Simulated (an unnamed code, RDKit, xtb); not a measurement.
Species: C₂H₂O, charge 0, multiplicity 1. SMILES: O1C=C1

Atoms: C1, C2, O3, H4, H5. Bonds: C1-C2, C1-O3, C1-H4, C2-O3, C2-H5.

Optimised bond lengths (Å) and angles (degrees) at several levels: GFN-FF with xtb; MMFF94 with RDKit; GFN1-xTB with xtb; GFN2-xTB with xtb; B3LYP-D3(BJ)/def2-TZVP with the unnamed code; wB97X-V/def2-TZVP with the unnamed code; MP2/def2-TZVP with the unnamed code.

```tsv
coordinate	GFN-FF	MMFF94	GFN1-xTB	GFN2-xTB	B3LYP-D3(BJ)/def2-TZVP	wB97X-V/def2-TZVP	MP2/def2-TZVP
C1-C2	1.308	1.294	1.274	1.271	1.268	1.260	?
C1-O3	1.436	1.342	1.462	1.465	1.383	1.484	?
C1-H4	1.087	1.045	1.063	1.055	1.077	1.073	?
C2-O3	1.436	1.342	1.462	1.465	1.656	1.484	?
C2-H5	1.087	1.045	1.062	1.055	1.065	1.073	?
C2-C1-O3	62.9	61.2	64.2	64.3	77.2	64.9	64.9
C2-C1-H4	133.4	157.8	164.3	163.9	151.2	162.1	?
```

Problem. Complete the blanks.

Solution. 
- C1-C2, MP2/def2-TZVP: 1.272
- C1-O3, MP2/def2-TZVP: 1.502
- C1-H4, MP2/def2-TZVP: 1.071
- C2-O3, MP2/def2-TZVP: 1.502
- C2-H5, MP2/def2-TZVP: 1.071
- C2-C1-H4, MP2/def2-TZVP: 162.0
